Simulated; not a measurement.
Cost and result for the atomization energy of CH$_{8}$OSi$_{3}$ (`C1O[SiH2][SiH2][SiH2]1`) (13 atoms, 13 bonds).

```xyz
13

C     1.052    1.105   -0.399
O     1.536    0.132    0.518
Si    0.891   -1.398    0.542
Si   -1.389   -0.963    0.171
Si   -0.853    1.274   -0.268
H     1.336    0.846   -1.428
H     1.546    2.052   -0.163
H     1.465   -2.229   -0.556
H     1.264   -1.992    1.848
H    -2.259   -1.150    1.362
H    -1.964   -1.682   -0.996
H    -1.204    2.148    0.884
H    -1.421    1.858   -1.514
```

The species carries charge 0 and has multiplicity 1. The structure was optimised at the PBE0-D4/def2-TZVP level. Program: an electronic-structure code. All runs use 4 threads of an Intel Xeon Platinum 8375C on a shared host. Times are those of one run each, without the atoms' runs, and a repeat can differ threefold. Electronic energies, without spin–orbit coupling; frozen cores. CCSD(T)/CBS adds CCSD(T) − MP2 in def2-TZVPP to the MP2 limit, and its time is that of the two runs behind it. T1 = 0.014.

CCSD(T)/CBS is a level of theory with its own doubt, some kJ/mol a heavy atom from the limit and from the frozen cores, so smaller differences don't rank the functionals.

```csv
level,functions,wall time
LDA (SPW92)/def2-TZVPP,300,1.5 s
BLYP-D4/def2-TZVPP,300,2.7 s
revPBE-D4/def2-TZVPP,300,4.2 s
CAM-B3LYP-D4/def2-TZVPP,300,4.6 s
CCSD(T)/def2-SVP,122,5.5 s
BHLYP-D4/def2-TZVPP,300,6.5 s
PBE0-D4/def2-TZVPP,300,6.5 s
B2PLYP/def2-TZVPP,300,7.5 s
ωB97X-V/def2-TZVPP,300,9.5 s
B97M-V/def2-TZVPP,300,12 s
MP2/def2-QZVPP,564,24 s
CCSD(T)/def2-TZVPP,300,3.1 min
CCSD(T)/CBS(def2),–,3.5 min
```

What atomization energy does each give, and how far from CCSD(T)/CBS? (Best estimate.)

The program gave:
| level | atomization (kcal/mol) | difference from CCSD(T)/CBS | per bond |
| --- | --- | --- | --- |
| LDA (SPW92)/def2-TZVPP | 1171.4 | 129.5 | 10.0 |
| BLYP-D4/def2-TZVPP | 1030.3 | -11.6 | -0.9 |
| revPBE-D4/def2-TZVPP | 1025.0 | -16.9 | -1.3 |
| CAM-B3LYP-D4/def2-TZVPP | 1042.6 | 0.7 | 0.1 |
| CCSD(T)/def2-SVP | 969.4 | -72.5 | -5.6 |
| BHLYP-D4/def2-TZVPP | 1019.6 | -22.3 | -1.7 |
| PBE0-D4/def2-TZVPP | 1034.6 | -7.3 | -0.6 |
| B2PLYP/def2-TZVPP | 1023.6 | -18.3 | -1.4 |
| ωB97X-V/def2-TZVPP | 1049.9 | 8.0 | 0.6 |
| B97M-V/def2-TZVPP | 1046.1 | 4.2 | 0.3 |
| MP2/def2-QZVPP | 1034.2 | -7.7 | -0.6 |
| CCSD(T)/def2-TZVPP | 1013.1 | -28.8 | -2.2 |
| CCSD(T)/CBS(def2) | 1041.9 | 0.0 | 0.0 |

From BLYP to BHLYP (50 % exact exchange), in def2-TZVPP and without D4, the atomization energy moves by −3.9 kcal/mol: exact exchange takes away binding that semilocal exchange gives to molecules. Leaving LDA and LC-ωPBE aside and taking each functional with its dispersion term where it has one, the values spread over 30.3 kcal/mol, from BHLYP-D4 to ωB97X-V. LDA lies +135.9 kcal/mol from PBE without D4, its usual overbinding. The D4 term adds +13.9 kcal/mol with B3LYP and +7.3 kcal/mol with PBE0; it sums over pairs of atoms, weighted by their polarisabilities, and B3LYP, whose exchange is more repulsive, gets the larger term.

B3LYP here is the variant with VWN-RPA as its local correlation; programs differ in this.
